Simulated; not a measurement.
All-electron atom: Pm I in [Xe] 4f5 6s2. All-electron calculation, scalar-relativistic Kohn-Sham, OLYP, spin-polarised, spherical densities, finite nucleus; open shells are filled with parallel spins first (spin-orbit coupling, left out, can overturn this in heavy ions); Fermi nuclear charge, rms radius 4.962 fm. Program: a radial shooting solver on a logarithmic mesh with Libxc functionals.

Normalised radial functions P(r) = r R(r), r in bohr:

```
   r/bohr * 5s down, o 6s up (the largest magnitude, 0.974, reaches the edge; | marks zero, & curves that meet)
 0.002439                             |o*
 0.003332                             |o *
 0.004552                             |o *
 0.006219                             |o  *
 0.008496                             |o  *
  0.01161                             |o  *
  0.01586                             |o  *
  0.02166                             |o*
  0.02959                             &
  0.04043                         *  o|
  0.05479                       *   o |
  0.07485                       *   o |
   0.1023                           *o|
   0.1397                             | o  *
   0.1909                             |  o      *
   0.2607                             |o   *
   0.3562                     *     o |
   0.4866               *         o   |
   0.6648                          * o|
   0.9083                             |    o          *
    1.241                             |     o                    *
    1.695                             o                     *
    2.297                     o       |          *
    3.139               o             |  *
    4.288               o             |*
    5.858                   o         *
    8.003                        o    *
    10.93                            o*
    14.94                             &
```

5s down: eigenvalue -40.311 eV, 4 radial nodes at r = 0.0284, 0.112, 0.295, 0.702 bohr, <r> = 1.45 bohr, 90 % of the charge inside 2.10 bohr. 6s up: eigenvalue -3.284 eV, 5 radial nodes at r = 0.0284, 0.112, 0.293, 0.684, 1.72 bohr, <r> = 4.42 bohr, 90 % of the charge inside 6.59 bohr.

Cost: the calculation behind this needed 0.36 s of wall time on one thread (processor not recorded).
